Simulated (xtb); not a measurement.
fluorine atom (F), doublet.

xtb was given this input:
```
$ xtb mol.xyz --gfn 2 --uhf 1 --hess --json

# file mol.xyz
1

F      0.00000000     0.00000000     0.00000000
```

### Question
What does this run give for the total energy?

### Answer

```json
{
 "total_energy": "-4.6193 Eh"
}
```
